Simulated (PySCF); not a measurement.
**At(2+) (astatine, charge +2) across methods**

[Xe] 4f14 5d10 6s2 6p3, high-spin 4S determinant. All numbers are calculated (PySCF 2.14, scalar relativity through the core potential, in aug-cc-pVTZ-PP with one added diffuse shell each of d, f type with ECP60MDF (6s5p5d3f, 67 functions)).

| method | E (hartree) | mean ε 6s α (eV) | mean ε 6s β (eV) | mean ε 6p α (eV) | Σ⟨r²⟩ (bohr²) | ⟨S²⟩ |
| --- | --- | --- | --- | --- | --- | --- |
| LDA | -261.1127 | -38.183 | -36.407 | -24.168 | 47.84 | 3.751 |
| PBE0 | -261.4611 | -40.246 | -36.921 | -25.418 | 47.75 | 3.751 |
| BHandHLYP | -261.3558 | -42.156 | -38.034 | -26.436 | 47.86 | 3.751 |
| PBE | -261.4720 | -37.963 | -35.849 | -24.067 | 47.79 | 3.751 |
| UHF | -260.41873 | -45.962 | -38.685 | -28.644 | 48.14 | 3.754 |
| r2SCAN | -261.5724 | -38.830 | -35.783 | -24.569 | 47.67 | 3.753 |
| r2SCAN0 | -261.5209 | -40.871 | -36.912 | -25.775 | 47.68 | 3.753 |
| M06-2X | -261.3550 | -43.158 | -37.580 | -26.862 | 47.49 | 3.754 |

(1) Estimate the same row for TPSSh.

Energies and moments cover only the electrons outside the core potential. Spin-orbit coupling, which splits the p, d and f shells strongly at this Z, is absent. Spin-orbit coupling is strong in this species (close to jj coupling), so the high-spin LS determinant is a model state, not a physical level.

Results:

(1) E (hartree) = -261.3774; mean ε 6s α (eV) = -39.002; mean ε 6s β (eV) = -36.134; mean ε 6p α (eV) = -24.671; Σ⟨r²⟩ (bohr²) = 47.78; ⟨S²⟩ = 3.751.
